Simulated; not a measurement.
Values are calculated unless marked as measured or tabulated.
Mn V, configuration [Ar] 3d3.

Code: a radial shooting solver on a logarithmic mesh with Libxc functionals. Model: Dirac Kohn-Sham, PBEsol, spin-unpolarised, spherical densities, point nucleus; open shells fill j = l - 1/2 first.

Energy parts (eV):
| part | energy |
|---|---|
| total | -31381.743 |
| kinetic | 31785.405 |
| electron-nucleus | -73791.396 |
| Hartree | 11962.336 |
| exchange-correlation | -1338.089 |

Orbitals (lengths in bohr, moments of r in powers of bohr; <r^-3> diverges for s and p1/2):
| orbital | occ. | eigenvalue (eV) | <r^-3> | small-component weight |
|---|---|---|---|---|
| 1s1/2 | 2 | -6480.241 | - | 8.06e-03 |
| 2s1/2 | 2 | -802.9028 | - | 1.46e-03 |
| 2p1/2 | 2 | -696.4348 | - | 1.44e-03 |
| 2p3/2 | 4 | -686.0277 | 408.4 | 1.42e-03 |
| 3s1/2 | 2 | -142.1658 | - | 3.29e-04 |
| 3p1/2 | 2 | -111.3522 | - | 2.96e-04 |
| 3p3/2 | 4 | -109.9888 | 53.87 | 2.92e-04 |
| 3d3/2 | 3 | -60.7439 | 5.420 | 2.13e-04 |
| 3d5/2 | 0 | -60.5836 | 5.343 | 2.12e-04 |
| 4s1/2 | 0 | -41.9116 | - | 7.45e-05 |
| 4p1/2 | 0 | -34.2508 | - | 6.33e-05 |
| 4p3/2 | 0 | -34.0362 | 8.516 | 6.28e-05 |

The highest occupied level is 3d3/2 at -60.744 eV. For comparison, the ionisation energy in NIST's Atomic Spectra Database is 72.4 eV (semi-empirical). In exact Kohn-Sham theory the highest level is minus the ionisation energy, but local and semilocal functionals leave it too shallow, through self-interaction and a potential that decays too fast; potentials with the right tail come closer. The density falls to 0.001 e/bohr^3 at r = 2.53 bohr. Summed over all electrons, <r^2> = 11.00 bohr^2, which gives a Langevin (diamagnetic) susceptibility term of -8.71 x 10^-6 cm^3/mol.

Run on one thread of a shared host, so times are rough (Arm Neoverse N1): 0.13 s of CPU time, 0.13 s wall, 15 iterations on 2476 mesh points.

Beside tabulated values, note that spin-unpolarised runs miss the spin-polarisation part of the exchange energy of open shells.
